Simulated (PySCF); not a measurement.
Ionisation energy of Fr⁸⁰⁺ by level of theory

Fr⁸⁰⁺ [He] 2s2 2p3 (4S) → Fr⁸¹⁺ [He] 2s2 2p2 (3P), as a difference of total energies. Calculation: PySCF 2.14, in an uncontracted even-tempered set (18 s from 66 bohr⁻², ratio 2.2; 13 p from 86 bohr⁻², ratio 2.2; 5 d from 320 bohr⁻², ratio 2.4; 5 f from 480 bohr⁻², ratio 2.4; 4 g from 710 bohr⁻², ratio 2.4); the spin-free X2C one-electron Hamiltonian (Gaussian nucleus). Correlated levels: nothing frozen; virtual orbitals above 40 to 60 times the deepest correlated orbital energy dropped. The calculations carry no spin-orbit coupling.

```tsv
method	ionisation energy (eV)
UHF	24575.3
LDA	24564.2
PBE	24567.7
PBE0	24569.9
r2SCAN	24576.1
PW91	24570.0
BLYP	24569.6
MP2 (all electrons)	24575.8
SCS-MP2 (all electrons)	24575.3
```

Spin-orbit coupling is strong in these open shells (close to jj coupling). The scalar numbers leave it out and a first-order estimate fails, so it can dominate the gap to the real levels.

For this ion Breit and QED terms and the two-electron picture change, all absent here, outweigh the differences among the correlated methods.

For comparison: 23570 ± 150 eV (theoretical estimate listed by NIST; NIST Atomic Spectra Database, ionization energies).
